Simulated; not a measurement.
Consider the formal hydrolysis of a B–O bond: `[SiH3]OBC=S` + H₂O → `OBC=S` + silanol.

Gas-phase electronic energies from the program, PBE0-D4/def2-TZVP geometries. CBS: MP2 limit from def2 TZ/QZ plus the TZ coupled-cluster correction, frozen cores. This one scheme is used for every species. Functionals use def2-TZVPP. B3LYP here is the variant with VWN-RPA as its local correlation; programs differ in this. HSE06 is defined as in plane-wave codes. Each species was taken in one conformer, which may not be the lowest.

Problem. Is it downhill or uphill in electronic energy at CCSD(T)/CBS, and by how much? (Best estimate.)

Solution. The calculation gave: Nearly level: ΔE = +1.1 kJ/mol.

Problem. What do these levels give: r2SCANh-D4, CAM-B3LYP-D4, B3LYP, r2SCANh, HSE06, CAM-B3LYP, HF/def2-SVP, HF/def2-TZVPP, MP2/def2-TZVPP, SCS-MP2/def2-TZVPP, HF/def2-QZVPP, HF/CBS(def2)? (Best estimate.)

Solution. The program gave: r2SCANh-D4 -5.0, CAM-B3LYP-D4 -3.5, B3LYP -6.8, r2SCANh -6.3, HSE06 -7.1, CAM-B3LYP -6.7, HF/def2-SVP -5.5, HF/def2-TZVPP -2.4, MP2/def2-TZVPP -1.4, SCS-MP2/def2-TZVPP -1.9, HF/def2-QZVPP -1.3, HF/CBS(def2) -1.1 kJ/mol.

Problem. What do rigid-rotor, harmonic-oscillator terms from PBE0-D4/def2-TZVP frequencies (298.15 K, 1 bar) make of the CCSD(T)/CBS value? (Best estimate.)

Solution. The program gave: ΔZPE = +5.2 kJ/mol, ΔH = +2.5 kJ/mol, ΔS = 3 J/(mol·K), ΔG = +1.6 kJ/mol. Modes under 50 cm⁻¹ make the entropy rough.

Largest T1 diagnostic among the species: 0.016.

At CCSD(T), def2-SVP lies −8.7 kJ/mol from the extrapolated value and def2-TZVPP −2.5 kJ/mol. From BLYP to BHLYP (50 % exact exchange), in def2-TZVPP and without D4, ΔE moves by +4.1 kJ/mol.

Wall times of runs on species here (3 to 10 atoms): CCSD(T)/def2-SVP single point (4 runs), 0.15 to 2.2 s each; CAM-B3LYP-D4/def2-TZVPP single point (4 runs), 0.25 to 3.1 s each; MP2/def2-QZVPP single point (3 runs), 4.3 to 17 s each; PBE0-D4/def2-TZVP vibrational analysis (4 runs), 0.8 to 80 s each. They ran on 2 to 4 threads of Arm Neoverse V1 or Intel Xeon 6975P-C (where recorded). Some hosts were shared, and the program was a development build.
